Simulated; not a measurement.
The curium ion Cm3+, 93 electrons, occupied as [Xe] 4f14 5d10 5f9 6p6 (not the ground configuration). Calculated with a radial shooting solver on a logarithmic mesh with Libxc functionals: Dirac Kohn-Sham, LDA (Slater exchange, Perdew-Wang correlation), spin-unpolarised, spherical densities, finite nucleus; open shells fill j = l - 1/2 first; Fermi nuclear charge, rms radius 5.8153 fm.

Spin-orbit splittings of the eigenvalues, e(l+1/2) - e(l-1/2), with zeta = 2 splitting/(2l+1) and mean radii in bohr:

| shell | occ. | splitting (eV) | zeta (eV) | <r> j=l-1/2 | <r> j=l+1/2 |
|---|---|---|---|---|---|
| 2p | 6 | 4734 | 3156 | 0.04256 | 0.05334 |
| 3p | 6 | 1103 | 735.3 | 0.1293 | 0.1486 |
| 3d | 10 | 218.5 | 87.38 | 0.1278 | 0.1334 |
| 4p | 6 | 293.9 | 195.9 | 0.2963 | 0.3340 |
| 4d | 10 | 53.28 | 21.31 | 0.3288 | 0.3399 |
| 4f | 14 | 14.39 | 4.110 | 0.3251 | 0.3304 |
| 5p | 6 | 73.47 | 48.98 | 0.6352 | 0.7161 |
| 5d | 10 | 10.90 | 4.361 | 0.7923 | 0.8207 |
| 5f | 9 | 1.363 | 0.3895 | 1.212 | 1.246 |
| 6p | 6 | 12.08 | 8.052 | 1.495 | 1.726 |

The run behind this took 0.19 s of wall time on one thread of Arm Neoverse V2. The host was shared with other jobs, which can slow a run.
